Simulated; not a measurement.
A set of 12 reactions (group exchange), with CCSD(T)/CBS values in kJ/mol:

| reaction | ΔE |
| --- | --- |
| `CO[SiH](F)S` + `CC(C)CO` → `CC(C)C(C)O` + `O[SiH](F)S` | -73.7 |
| `[OH][AlH][BH][SeH]` + `BCl` → `ClB[SeH]` + `[BH2][AlH][OH]` | 36.4 |
| `O=C[SiH](O)Cl` + `FCc1ccccc1` → `O=C[SiH](O)CF` + `Clc1ccccc1` | 154.8 |
| `C#CC[SeH]` + `[CH3][AlH][OH]` → `[CH3][Al]([OH])[SeH]` + `C#CC` | -183.8 |
| `[SiH3]N[SiH3]` + `O=CNCF` → `O=CNC(F)[SiH3]` + `N[SiH3]` | 81.2 |
| `[NH2][GeH]([F])[SiH3]` + `CSCS` → `CSC([SiH3])S` + `[NH2][GeH2][F]` | 21.4 |
| `OC(F)[SiH](F)F` + `C=C` → `F[SiH2]F` + `C=CC(O)F` | -12.9 |
| `OB[SiH2][AlH2]` + `CSCF` → `CS[SiH2]BO` + `F[CH2][AlH2]` | -47.6 |
| `CCOBS` + `C=CCC` → `CBOCC` + `C=CCS` | 75.6 |
| `[NH2][Sn][SH]` + `CCCCl` → `[SH][Sn][Cl]` + `CCCN` | -72.1 |
| `ClB[CH2][SnH3]` + `C1[SiH2][SiH2]1` → `ClB[SiH]1C[SiH2]1` + `[CH3][SnH3]` | 31.2 |
| `ClB[CH2][SnH3]` + `CC` → `CC[CH2][SnH3]` + `BCl` | 86.5 |

Isolated molecules relaxed with PBE0-D4/def2-TZVP; ΔE leaves out vibrations. CCSD(T)/CBS adds triple-zeta CCSD(T) − MP2 to the extrapolated MP2 energy (def2 sets, frozen cores). This one scheme is used for every species. Functionals use def2-TZVPP. B3LYP here is the variant with VWN-RPA as its local correlation; programs differ in this. Elements past krypton have def2 core potentials. For Ge, Se, Sn outer-core shells are correlated without core-valence functions, which leaves a few kJ/mol of doubt a bond. Scalar relativity is left out up to krypton. Each species was taken in one conformer, which may not be the lowest.

Give the mean, mean absolute and largest difference (level minus CCSD(T)/CBS, kJ/mol) for: r2SCAN-D4, PBE0-D4, B3LYP-D4, ωB97X-V, ωB97M-V, MP2/def2-TZVPP, SCS-MP2/def2-TZVPP, CCSD/def2-TZVPP, HF/def2-QZVPP, MP2/def2-QZVPP, SCS-MP2/def2-QZVPP, HF/CBS(def2), MP2/CBS(def2), CCSD/CBS(def2). (An estimate is asked.)

The calculation gave: 
| level | mean | mean absolute | largest |
| --- | --- | --- | --- |
| r2SCAN-D4 | 0.7 | 4.3 | 8.1 |
| PBE0-D4 | 0.6 | 4.6 | 10.8 |
| B3LYP-D4 | 0.9 | 4.4 | 11.4 |
| ωB97X-V | 0.7 | 3.0 | 7.6 |
| ωB97M-V | -0.1 | 2.3 | -4.5 |
| MP2/def2-TZVPP | 0.1 | 3.6 | -7.0 |
| SCS-MP2/def2-TZVPP | 0.7 | 3.8 | 7.5 |
| CCSD/def2-TZVPP | 1.2 | 2.6 | 4.6 |
| HF/def2-QZVPP | 2.2 | 9.9 | 20.9 |
| MP2/def2-QZVPP | -0.4 | 3.6 | -7.5 |
| SCS-MP2/def2-QZVPP | 0.1 | 3.5 | -6.7 |
| HF/CBS(def2) | 2.2 | 9.9 | 20.9 |
| MP2/CBS(def2) | -0.9 | 3.7 | -8.5 |
| CCSD/CBS(def2) | 0.2 | 1.9 | 3.6 |

The largest T1 diagnostic in the set is 0.016, for `[NH2][Sn][SH]` (customary mark 0.02).

CCSD(T)/CBS is a level of theory with its own doubt, and the functionals carry their triple-zeta basis error, so these figures describe this set and don't rank the functionals.

Wall-clock times of runs on species here (4 to 18 atoms): PBE0-D4/def2-TZVPP single point (46 runs), 0.5 to 12 s each on 2 to 4 threads, plus one NVIDIA H100 GPU for 2 of the runs; B97M-V/def2-TZVPP single point (34 runs), 1.6 to 23 s each on 2 to 4 threads, plus one NVIDIA H100 GPU for 2 of the runs; MP2/def2-QZVPP single point (38 runs), 4.6 s to 2.1 min each on 2 to 4 threads, plus one NVIDIA H100 GPU for 2 of the runs; PBE0-D4/def2-TZVP vibrational analysis (33 runs), 3.1 s to 10 min each on 2 to 4 threads, plus one NVIDIA H100 GPU for one of the runs. They ran on various AMD EPYC, Arm Neoverse and Intel Xeon processors (where recorded). Some hosts and some GPUs were shared, and the program was a development build.
